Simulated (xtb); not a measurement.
C2H5O2, SMILES C(=[OH+])(C)O, charge +1. All values are semi-empirical tight-binding results from xtb (GFN2-xTB unless named), good for trends rather than for accurate numbers. Coordinates come from a GFN2-xTB optimisation. The isomer is the one that the SMILES or the coordinates give; other isomers of the formula were not compared. Other conformers were not sampled.

Optimised geometry:

Bonds (Å): C1–C2 1.466, C1–H5 1.095, C1–H6 1.088, C1–H7 1.091, C2–O3 1.266, C2–O4 1.285, O3–H8 0.981, O4–H9 0.975. Angles (°): C2–C1–H5 109.7, C2–C1–H6 110.6, C2–C1–H7 111.6, H5–C1–H6 108.1, H5–C1–H7 106.7, H6–C1–H7 110.0, C1–C2–O3 118.4, C1–C2–O4 123.5, O3–C2–O4 118.1, C2–O3–H8 116.9, C2–O4–H9 118.3.
Charge +1, spin multiplicity 1.

```yaml
orbital_gap: 5.15 eV
zero_point_energy: 44.0 kcal/mol
G − E(el) at 298.15 K (modified RRHO): 26.8 kcal/mol
static polarisability (D4 model): 33.5 bohr³
solvation energy, GFN2-xTB/ALPB(water): -71.7 kcal/mol
solvation energy, GFN2-xTB/ALPB(acetonitrile): -62.4 kcal/mol
```

Computed IR lines (harmonic; lines under 4 % of the strongest left out, lines within 3 cm⁻¹ merged):
ν (cm⁻¹): 515 (w), 655 (m), 759 (s), 924 (w), 988 (w), 995 (w), 1077 (m), 1101 (m), 1335 (m), 1378 (w), 1389 (w), 1464 (vs), 1532 (vs), 2967 (w), 3274 (m), 3358 (m) (against the strongest line: vs over 80 %, s over 45 %, m over 15 %, w over 4 %, vw less)

Computed atomic charges and the Wiberg bond orders between heavy atoms:
charges (e) C1 -0.18, C2 0.38, O3 -0.21, O4 -0.26, H5 0.17, H6 0.15, H7 0.15, H8 0.40, H9 0.40. Bond orders C1–C2 1.07, C2–O3 1.41, C2–O4 1.34.
